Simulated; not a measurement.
`CO[SiH](Cl)C#N` + H–F → `N#C[SiH](F)Cl` + CH₃OH at 400 K and 1 bar (ligand exchange at the Si–O bond).

Calculated with an electronic-structure code (gas phase, PBE0-D4/def2-TZVP geometries, no zero-point term in ΔE). CBS: MP2 limit from def2 TZ/QZ plus the TZ coupled-cluster correction, frozen cores. This one scheme is used for every species. Each species was taken in one conformer, which may not be the lowest.

```json
{"species": "`CO[SiH](Cl)C#N`", "CCSD(T)/CBS energy (Eh)": "-957.32533", "H − E (kJ/mol)": "199.3", "S (J/(mol·K))": "411.6"}
{"species": "H–F", "CCSD(T)/CBS energy (Eh)": "-100.39570", "H − E (kJ/mol)": "36.5", "S (J/(mol·K))": "182.2"}
{"species": "`N#C[SiH](F)Cl`", "CCSD(T)/CBS energy (Eh)": "-942.11148", "H − E (kJ/mol)": "85.3", "S (J/(mol·K))": "353.4"}
{"species": "CH₃OH", "CCSD(T)/CBS energy (Eh)": "-115.61712", "H − E (kJ/mol)": "151.2", "S (J/(mol·K))": "252.6"}
```

H − E and S are ideal-gas, rigid-rotor, harmonic terms from PBE0-D4/def2-TZVP, for one conformer and one mirror image of each species. 1 Eh = 2625.50 kJ/mol, R = 8.31446 J/(mol·K).

**Question.** By hand: ΔE, ΔH, ΔS and ΔG.

**Answer.** ΔE = (-942.11148) + (-115.61712) − (-957.32533) − (-100.39570) = -0.00757 Eh = -19.9 kJ/mol. Δ(H − E) = 85.3 + 151.2 − 199.3 − 36.5 = 0.7, so ΔH = -19.2 kJ/mol. ΔS = 353.4 + 252.6 − 411.6 − 182.2 = 12.2 J/(mol·K). ΔG = -19.2 − 400 × (12.2)/1000 = -24.1 kJ/mol.

**Question.** By hand: the equilibrium constant, and the temperature at which ΔG would vanish if ΔH and ΔS stayed fixed.

**Answer.** log₁₀ K = −ΔG/(RT ln 10) = 3.1. ΔH and −TΔS have one sign here, so there is no such temperature.

The number of gas molecules stays the same, so ΔS is small and ΔH decides. A doubt of 5 kJ/mol in ΔE shifts log₁₀ K by 0.7 here. Other conformers and mirror images would add mixing entropy, several J/(mol·K) or more a flexible species. These are equilibria of isolated gas molecules and say nothing of rates. Largest T1 diagnostic: 0.012 (customary marks: 0.02 for closed shells, 0.045 for open ones).

ΔS is within the doubt of such terms, so its sign, and with it that verdict, could turn.

Wall times of runs on species here (2 to 10 atoms): PBE0-D4/def2-TZVP relaxation (4 runs), 0.76 to 60 s each; PBE0-D4/def2-TZVP vibrational analysis (4 runs), 1.2 s to 3 min each. They ran on 2 to 4 threads of Arm Neoverse V1 (where recorded). Some hosts were shared with other jobs. The program was a development build.
